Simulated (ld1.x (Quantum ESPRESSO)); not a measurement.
Pu: ultrasoft pseudisation with PBE, non-relativistic reference atom.

```
Element                 : Pu
Generator               : ld1.x (Quantum ESPRESSO) 7.5
Type                    : ultrasoft
Functional              : PBE
Relativity              : non-relativistic
Frozen core             : [Rn]
Valence charge          : 8
Reference configuration : 5f6 6d0 7s2 7p0
Partial waves           : 7s (bound): rcut 2.75, rcutus 3.75 bohr; 7s channel at 1.75 Ry: rcut 2.75, rcutus 3.75 bohr; 7p (bound, empty): rcut 3.25, rcutus 4.50 bohr; 7p channel at 2.6 Ry: rcut 3.25, rcutus 4.50 bohr; 6d (bound, empty): rcut 3.00, rcutus 3.90 bohr; 6d channel at 0.1 Ry: rcut 3.00, rcutus 3.90 bohr; 5f (bound): rcut 1.15, rcutus 1.40 bohr; 5f channel at 1.9 Ry: rcut 1.15, rcutus 1.40 bohr
Local potential         : all-electron potential smoothed inside 3.80 bohr (lloc = -1)
Core correction         : none
Augmentation charge     : built from norm-conserving waves at rcut, not smoothed further
```

All-electron outer shells of the reference configuration (PBE, non-relativistic, ld1.x):

| shell | level (eV) | outermost node (bohr) | outermost maximum (bohr) |
| --- | --- | --- | --- |
| 6s | -35.03 | 0.86 | 1.50 |
| 6p | -21.00 | 0.90 | 1.66 |
| 5f | -8.26 | 0.41 | 0.93 |
| 7s | -3.22 | 1.99 | 4.19 |
| 6d | -2.69 | 1.03 | 2.30 |
| 7p | -1.35 | 2.30 | 5.24 |

Q: Is a potential produced?

A: No. ld1.x (Quantum ESPRESSO) 7.5 stopped with "run_pseudo: Errors in PS-KS equation": the pseudo-atom solver did not find the valence states with the expected number of nodes, which is the usual sign of a ghost state. Before that it printed "Warning: n=1, l=0 expected 0 nodes, found 1".

The run behind this lasted 0.97 s of wall time on one thread (processor not recorded).
